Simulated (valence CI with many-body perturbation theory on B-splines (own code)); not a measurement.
## E1 line list for Rf⁹⁸⁺

Method: valence CI with perturbative core correlation (CI+MBPT): four valence electrons over a frozen Dirac-Fock core [He], radial functions for each j: 11 s, 11 p, 10 d, 8 f, 5 g, 2 h, with the one-electron correlation potential Σ1, the two-electron term Σ2, the three-electron term Σ3, Breit, model QED; selected CI, second order for the rest, scaled by the run's own slope (own B-spline code, finite nucleus).

The last digits are not significant, and no measured levels were compared; by estimate large intervals hold to a few tenths of a per cent, small ones and those within an open d or f shell to about a per cent. Among the levels kept, up to 1200 cm⁻¹ of a level comes from second order outside the variational space, and about a tenth of that is noise between levels of different J, which matters for small intervals.

Lines 1 to 50 of 600 in falling wavelength, among levels below 36532 eV, chosen from the strongest by gf and those to the six lowest levels. Wavelengths and rates use the calculated energies. Electric multipoles are in the length gauge with retardation, E1 and E2 with the static RPA response of the core. Weak lines are less certain than strong ones. Lines between different terms over intervals too small for the method are left out, as are lines whose strength nearly cancels. The highest levels of a list are the least certain.

Levels are named by their leading jj configuration (3d3/2^4 stands for four electrons in 3d with j = 3/2), which in mixed levels can hold well under half, so a name can repeat and another be missing. Letters in brackets count levels of one name in rising energy.

| λ vac (Å) | Upper | Lower | A (s⁻¹) | log gf | Branch % |
| --- | --- | --- | --- | --- | --- |
| 116.9 | (2s 2p1/2^2 4f7/2) J=3 | (2s 2p1/2^2 4d5/2) J=2 | 1.30e+10 | -0.73 | 0.0 |
| 110.4 | (2s 2p1/2^2 4f7/2) J=4 | (2s 2p1/2^2 4d5/2) J=3 | 1.62e+10 | -0.57 | 0.0 |
| 110.1 | (2s^2 2p1/2 4f7/2) J=4 | (2s^2 2p1/2 4d5/2) J=3 | 1.63e+10 | -0.57 | 0.0 |
| 109.4 | (2s^2 2p1/2 4f7/2) J=3 | (2s^2 2p1/2 4d5/2) J=2 | 1.58e+10 | -0.70 | 0.0 |
| 56.14 | (2s^2 2p1/2 4f5/2) J=2 | (2s^2 2p1/2 4d3/2) J=1 | 1.02e+11 | -0.62 | 0.0 |
| 55.29 | (2s 2p1/2^2 4f5/2) J=3 | (2s 2p1/2^2 4d3/2) J=2 | 1.19e+11 | -0.42 | 0.0 |
| 54.45 | (2s 2p1/2^2 4f5/2) J=2 | (2s 2p1/2^2 4d3/2) J=1 | 1.12e+11 | -0.60 | 0.0 |
| 53.69 | (2s^2 2p1/2 4f5/2) J=3 | (2s^2 2p1/2 4d3/2) J=2 | 1.30e+11 | -0.40 | 0.0 |
| 50.53 | (2s 2p1/2 2p3/2 3p1/2) J=2 [b] | (2s 2p1/2 2p3/2 3s) J=3 | 3.52e+10 | -1.17 | 0.0 |
| 50.19 | (2s 2p1/2^2 4d5/2) J=3 | (2s 2p1/2^2 4p3/2) J=2 | 2.68e+11 | -0.15 | 0.0 |
| 49.43 | (2s^2 2p1/2 4d5/2) J=2 | (2s^2 2p1/2 4p3/2) J=2 | 2.75e+10 | -1.30 | 0.0 |
| 49.34 | (2s^2 2p1/2 4d5/2) J=3 | (2s^2 2p1/2 4p3/2) J=2 | 2.80e+11 | -0.15 | 0.0 |
| 49.23 | (2s 2p1/2^2 4d5/2) J=2 | (2s 2p1/2^2 4p3/2) J=1 | 2.57e+11 | -0.33 | 0.0 |
| 49.14 | (2s^2 2p1/2 4d5/2) J=2 | (2s^2 2p1/2 4p3/2) J=1 | 2.53e+11 | -0.34 | 0.0 |
| 48.46 | (2s 2p1/2^2 4d5/2) J=2 | (2s 2p1/2^2 4p3/2) J=2 | 2.78e+10 | -1.31 | 0.0 |
| 30.36 | (2s 2p1/2 2p3/2^2) J=2 [a] | (2s^2 2p3/2^2) J=2 | 5.56e+09 | -2.42 | 0.0 |
| 27.54 | (2s 2p1/2 2p3/2^2) J=3 | (2s^2 2p3/2^2) J=2 | 2.47e+10 | -1.71 | 0.0 |
| 25.02 | (2s 2p1/2^2 3d5/2) J=3 | (2s^2 2p1/2 3d5/2) J=2 | 8.53e+10 | -1.25 | 0.0 |
| 24.96 | (2p1/2^2 2p3/2 3d5/2) J=4 | (2s 2p1/2 2p3/2 3d5/2) J=3 [c] | 8.51e+10 | -1.15 | 0.0 |
| 24.19 | (2p1/2^2 2p3/2 3d5/2) J=3 | (2s 2p1/2 2p3/2 3d5/2) J=2 [c] | 8.59e+10 | -1.28 | 0.0 |
| 23.71 | (2s 2p1/2^2 2p3/2) J=2 | (2s^2 2p1/2 2p3/2) J=2 | 3.41e+10 | -1.84 | 40.0 |
| 23.15 | (2s 2p1/2^2 2p3/2) J=2 | (2s^2 2p1/2 2p3/2) J=1 | 3.80e+10 | -1.82 | 44.6 |
| 22.22 | (2p1/2^2 2p3/2 3d5/2) J=1 | (2p1/2^2 2p3/2 3p3/2) J=0 | 3.88e+11 | -1.06 | 0.0 |
| 22.04 | (2p1/2^2 2p3/2 3d5/2) J=2 | (2p1/2^2 2p3/2 3p3/2) J=2 | 3.02e+11 | -0.96 | 0.0 |
| 21.75 | (2s 2p1/2 2p3/2 3d5/2) J=3 [a] | (2s 2p1/2 2p3/2 3p3/2) J=2 [b] | 1.12e+11 | -1.25 | 0.0 |
| 21.51 | (2s^2 2p3/2 3d5/2) J=1 | (2s^2 2p3/2 3p3/2) J=0 | 4.16e+11 | -1.06 | 0.0 |
| 21.49 | (2s^2 2p3/2 3d5/2) J=2 | (2s^2 2p3/2 3p3/2) J=2 | 2.99e+11 | -0.98 | 0.0 |
| 21.25 | (2p1/2^2 2p3/2 3d5/2) J=3 | (2p1/2^2 2p3/2 3p3/2) J=2 | 5.84e+11 | -0.56 | 0.0 |
| 21.19 | (2s 2p1/2 2p3/2 3d5/2) J=3 [b] | (2s 2p1/2 2p3/2 3p3/2) J=3 [b] | 2.54e+11 | -0.92 | 0.0 |
| 21.18 | (2p1/2^2 2p3/2 3d5/2) J=2 | (2s 2p1/2 2p3/2 3d5/2) J=1 [b] | 2.38e+11 | -1.10 | 0.0 |
| 21.15 | (2s 2p1/2 2p3/2 3d5/2) J=1 [c] | (2s 2p1/2 2p3/2 3p3/2) J=1 [d] | 3.00e+11 | -1.22 | 0.0 |
| 21.00 | (2s 2p1/2 2p3/2 3d5/2) J=4 [b] | (2s 2p1/2 2p3/2 3p3/2) J=3 [b] | 6.33e+11 | -0.42 | 0.0 |
| 20.94 | (2s 2p1/2^2 3d5/2) J=3 | (2s 2p1/2^2 3p3/2) J=2 | 7.61e+11 | -0.46 | 0.0 |
| 20.93 | (2p1/2^2 2p3/2 3d5/2) J=4 | (2p1/2^2 2p3/2 3p3/2) J=3 | 6.94e+11 | -0.39 | 0.1 |
| 20.92 | (2s 2p1/2 2p3/2 3d5/2) J=2 [d] | (2s 2p1/2 2p3/2 3p3/2) J=1 [d] | 4.54e+11 | -0.83 | 0.0 |
| 20.92 | (2s 2p1/2 2p3/2 3d5/2) J=2 [b] | (2s 2p1/2 2p3/2 3p3/2) J=1 [b] | 2.33e+11 | -1.12 | 0.0 |
| 20.91 | (2s 2p1/2 2p3/2 3d5/2) J=2 [a] | (2s 2p1/2 2p3/2 3p3/2) J=2 [a] | 1.61e+11 | -1.28 | 0.0 |
| 20.87 | (2s 2p1/2 2p3/2 3d5/2) J=2 [c] | (2s 2p1/2 2p3/2 3p3/2) J=1 [c] | 6.26e+11 | -0.69 | 0.0 |
| 20.85 | (2s 2p1/2 2p3/2 3d5/2) J=1 [a] | (2s 2p1/2 2p3/2 3p3/2) J=0 [a] | 2.54e+11 | -1.30 | 0.0 |
| 20.83 | (2s 2p1/2 2p3/2 3d5/2) J=4 [a] | (2s 2p1/2 2p3/2 3p3/2) J=3 [a] | 8.56e+11 | -0.30 | 0.6 |
| 20.79 | (2s 2p1/2 2p3/2 3d5/2) J=3 [a] | (2s 2p1/2 2p3/2 3p3/2) J=2 [a] | 5.42e+11 | -0.61 | 0.0 |
| 20.78 | (2s 2p1/2 2p3/2 3d5/2) J=3 [d] | (2s 2p1/2 2p3/2 3p3/2) J=2 [d] | 6.84e+11 | -0.51 | 0.0 |
| 20.77 | (2s^2 2p3/2 3d5/2) J=3 | (2s^2 2p3/2 3p3/2) J=2 | 7.26e+11 | -0.48 | 0.0 |
| 20.73 | (2s 2p1/2 2p3/2 3d5/2) J=5 | (2s 2p1/2 2p3/2 3p3/2) J=4 | 8.40e+11 | -0.23 | 30.9 |
| 20.67 | (2s 2p1/2^2 3d5/2) J=2 | (2s 2p1/2^2 3p3/2) J=1 | 8.12e+11 | -0.58 | 0.0 |
| 20.66 | (2s 2p1/2 2p3/2 3d5/2) J=1 [c] | (2s 2p1/2 2p3/2 3p3/2) J=0 [b] | 4.19e+11 | -1.09 | 0.0 |
| 20.66 | (2s^2 2p1/2 3d5/2) J=2 | (2s^2 2p1/2 3p3/2) J=1 | 8.48e+11 | -0.57 | 0.0 |
| 20.60 | (2s^2 2p1/2 3d5/2) J=3 | (2s^2 2p1/2 3p3/2) J=2 | 8.87e+11 | -0.40 | 0.0 |
| 20.60 | (2s 2p1/2 2p3/2 3d5/2) J=3 [b] | (2s 2p1/2 2p3/2 3p3/2) J=2 [b] | 2.62e+11 | -0.93 | 0.0 |
| 20.56 | (2s 2p1/2 2p3/2 3d5/2) J=3 [c] | (2s 2p1/2 2p3/2 3p3/2) J=2 [c] | 8.92e+11 | -0.40 | 0.0 |

Problem. How does gf follow from A for the line at 20.79 Å?

Solution. gf = 1.4992 × (2J+1)_upper × A / σ², with σ = 4809266 cm⁻¹ and 2J+1 = 7: gf = 0.246.

Timing: the calculation behind this took 1.7 min on one thread of AMD EPYC 7R43 (Zen 3). The host was shared with other jobs, which can slow a run.
